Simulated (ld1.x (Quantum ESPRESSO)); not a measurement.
rhodium (Rh): ultrasoft pseudisation with BP86, scalar-relativistic reference atom.

The input file (ld1.x (Quantum ESPRESSO) 7.5):

```
&input
   title='Rh', zed=45., rel=1, dft='BP', iswitch=3,
   config='[Kr] 4d8 5s1 5p0',
   nld=3, rlderiv=3.65, eminld=-2.0, emaxld=5.0, deld=0.02
 /
 &inputp
   pseudotype=3, tm=.true., lloc=-1, rcloc=1.25,
   nlcc=.true., rcore=1.15,
   which_augfun='PSQ', rmatch_augfun_nc=.true.,
   file_pseudopw='Rh.UPF', file_wfcaegen='ae.wfc', file_wfcncgen='nc.wfc', file_beta='beta', file_chi='chi', file_wfcusgen='us.wfc'
 /
6
5S  1  0   1.00   0.00  2.70  3.15  0.0
5S  1  0   0.00   1.45  2.70  3.15  0.0
5P  2  1   0.00   0.00  2.65  3.35  0.0
5P  2  1   0.00   4.05  2.65  3.35  0.0
4D  3  2   8.00   0.00  0.90  1.15  0.0
4D  3  2   0.00   2.50  0.90  1.15  0.0
 &test
   configts(1)='4d8 5s1 5p0'
 /
```

Command:

```bash
ld1.x < Rh.in > Rh.out
```

Resulting log (shortened: banner, matrices, multipoles, cross overlaps and the repeated all-electron block are left out):

```
Program LD1 v.7.5
     --------------------------- All-electron run ----------------------------

     Rh
     scalar relativistic calculation

     atomic number is 45.00
     dft =BP   lsd =0 sic =0 latt =0  beta=0.20 tr2=1.0E-14
     Exchange-correlation= BP
                           (   1   1   1   1   0   0   0)
     mesh =1233 r(mesh) =  98.82371 a.u. xmin = -7.00 dx = 0.01250
     1 Ry =  13.60569312 eV, c = 137.03599908

     n l     nl                  e(Ry)          e(Ha)          e(eV)
     1 0     1S 1( 2.00)     -1693.6906      -846.8453    -23043.8342
     2 0     2S 1( 2.00)      -245.5515      -122.7757     -3340.8982
     2 1     2P 1( 6.00)      -220.0656      -110.0328     -2994.1455
     3 0     3S 1( 2.00)       -43.8880       -21.9440      -597.1264
     3 1     3P 1( 6.00)       -35.5102       -17.7551      -483.1408
     4 0     4S 1( 2.00)        -6.0756        -3.0378       -82.6634
     4 1     4P 1( 6.00)        -3.7163        -1.8581       -50.5622
     3 2     3D 1(10.00)       -22.1137       -11.0569      -300.8729
     4 2     4D 1( 8.00)        -0.4468        -0.2234        -6.0797
     5 0     5S 1( 1.00)        -0.3300        -0.1650        -4.4904
     5 1     5P 1( 0.00)        -0.0676        -0.0338        -0.9194

     final scf error:  3.2E-15 reached in  30 iterations

     Etot =   -9570.171836 Ry,   -4785.085918 Ha, -130208.821132 eV

     Ekin =    9911.415024 Ry,    4955.707512 Ha,  134851.671228 eV
     Encl =  -23097.856576 Ry,  -11548.928288 Ha, -314262.348371 eV
     Eh   =    3895.212265 Ry,    1947.606133 Ha,   52997.062731 eV
     Exc  =    -278.942549 Ry,    -139.471275 Ha,   -3795.206721 eV

     normalization and overlap integrals

     s(1S/1S) =  1.000000  <r> =   0.0326  <r2> =    0.0014  r(max) =   0.0211
     s(2S/2S) =  1.000000  <r> =   0.1419  <r2> =    0.0237  r(max) =   0.1201
     s(2P/2P) =  1.000000  <r> =   0.1237  <r2> =    0.0187  r(max) =   0.0959
     s(3S/3S) =  1.000000  <r> =   0.3907  <r2> =    0.1747  r(max) =   0.3520
     s(3P/3P) =  1.000000  <r> =   0.3905  <r2> =    0.1772  r(max) =   0.3433
     s(4S/4S) =  1.000000  <r> =   0.9797  <r2> =    1.0884  r(max) =   0.8766
     s(4P/4P) =  1.000000  <r> =   1.0815  <r2> =    1.3426  r(max) =   0.9449
     s(3D/3D) =  1.000000  <r> =   0.3704  <r2> =    0.1640  r(max) =   0.2918
     s(4D/4D) =  1.000000  <r> =   1.5945  <r2> =    3.1852  r(max) =   1.1398
     s(5S/5S) =  1.000000  <r> =   3.2689  <r2> =   12.3752  r(max) =   2.6336
     s(5P/5P) =  1.000000  <r> =   5.1254  <r2> =   31.9369  r(max) =   3.7842

     ------------------------ End of All-electron run ------------------------

     --------------------- Generating US pseudopotential ---------------------

      Generating local potential from pseudized AE potential:
      Matching radius rcloc =   1.2500

      Local pseudo, rcloc= 1.244 Estimated cut-off energy=    16.30 Ry

      Computing core charge for nlcc:

       r > 1.15 : true rho core
       r < 1.15 : rho core = a sin(br)/r    a=  11.15  b=   2.15

      Integrated core pseudo-charge :   9.04
      Wfc-us  5S rcutus= 3.137  Estimated cut-off energy=     4.75 Ry
      Wfc-us  5S rcutus= 3.137  Estimated cut-off energy=     9.83 Ry
      Wfc-us  5P rcutus= 3.382  Estimated cut-off energy=     6.44 Ry
      Wfc-us  5P rcutus= 3.382  Estimated cut-off energy=     7.46 Ry
      Wfc-us  4D rcutus= 1.154  Estimated cut-off energy=    83.25 Ry
      Wfc-us  4D rcutus= 1.154  Estimated cut-off energy=    89.71 Ry

     Q pseudized with Bessel functions
     Expected ecutrho=     479.9154 due to l1=  2   l2=  2

     ------------------- End of pseudopotential generation -------------------

     Computing logarithmic derivative in   3.66786
     Computing logarithmic derivative in   3.66786
     Computing the partial wave expansion
     R is outside the sphere for l=    0 j= 0.00
     R is outside the sphere for l=    0 j= 0.00
     R is outside the sphere for l=    1 j= 0.00
     R is outside the sphere for l=    1 j= 0.00
     R is outside the sphere for l=    2 j= 0.00
     R is outside the sphere for l=    2 j= 0.00

     ---------------------- Testing the pseudopotential ----------------------

     Rh
     scalar relativistic calculation

     atomic number is 45.00   valence charge is  9.00
     dft =BP   lsd =0 sic =0 latt =0  beta=0.20 tr2=1.0E-14
     mesh =1233 r(mesh) =  98.82371 xmin = -7.00 dx = 0.01250

     n l     nl             e AE (Ry)        e PS (Ry)    De AE-PS (Ry)
     3 2     4D   1( 8.00)       -0.44685       -0.44684       -0.00001
     1 0     5S   1( 1.00)       -0.33004       -0.33004        0.00000
     2 1     5P   1( 0.00)       -0.06757       -0.06757        0.00000

     eps = 3.6E-15  iter =  5

     Etot =   -9570.171836 Ry,   -4785.085918 Ha, -130208.821132 eV
     Etotps =   -58.393057 Ry,     -29.196529 Ha,    -794.478015 eV

     Ekin =      45.545240 Ry,      22.772620 Ha,     619.674555 eV
     Encl =    -124.776118 Ry,     -62.388059 Ha,   -1697.665566 eV
     Ehrt =      42.526269 Ry,      21.263135 Ha,     578.599371 eV
     Ecxc =     -24.891286 Ry,     -12.445643 Ha,    -338.663200 eV
     (Ecc =     -13.205922 Ry,      -6.602961 Ha,    -179.675720 eV)
     Epseu=       3.202837 Ry,       1.601419 Ha,      43.576823 eV

     ---------------------- End of pseudopotential test ----------------------
```

The ghost test of this file was not conclusive. Its overlap operator is not positive definite in a basis up to 400 Ry (lowest eigenvalue s -0.62, p -0.11), so the file is unfit for use: the generalised eigenproblem breaks down once the basis is large enough, and its test numbers describe a broken file.

Generation and configuration tests took about 2.9 s on one core of a shared server CPU.
